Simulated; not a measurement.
O+, configuration [He] 2s2 2p3 (the NIST ground configuration).

Calculated with a radial shooting solver on a logarithmic mesh with Libxc functionals: non-relativistic Kohn-Sham, PBEsol, spin-polarised, spherical densities, point nucleus; open shells are filled with parallel spins first.

Energy parts (eV):
total: -2020.486
kinetic: 2015.231
electron-nucleus: -4692.977
Hartree: 868.213
exchange-correlation: -210.953

Orbitals (lengths in bohr, moments of r in powers of bohr):
\begin{tabular}{lrrrr}
orbital & occ. & eigenvalue (eV) & <1/r> & <r> \\ \hline
1s up & 1 & -531.0253 & 7.597 & 0.2005 \\
1s down & 1 & -528.7645 & 7.621 & 0.1996 \\
2s up & 1 & -41.3168 & 1.352 & 1.076 \\
2s down & 1 & -35.4338 & 1.301 & 1.116 \\
2p up & 3 & -26.2962 & 1.229 & 1.085 \\
2p down & 0 & -20.3989 & 1.160 & 1.173 \\
\end{tabular}

The highest occupied level is 2p up at -26.296 eV. For comparison, the ionisation energy in NIST's Atomic Spectra Database is 35.121 eV (measured). In exact Kohn-Sham theory the highest level is minus the ionisation energy, but local and semilocal functionals leave it too shallow, through self-interaction and a potential that decays too fast; potentials with the right tail come closer.

Run on one thread of a shared host, so times are rough (Arm Neoverse N1): 0.1 s of CPU time, 0.1 s wall, 13 iterations on 2476 mesh points.
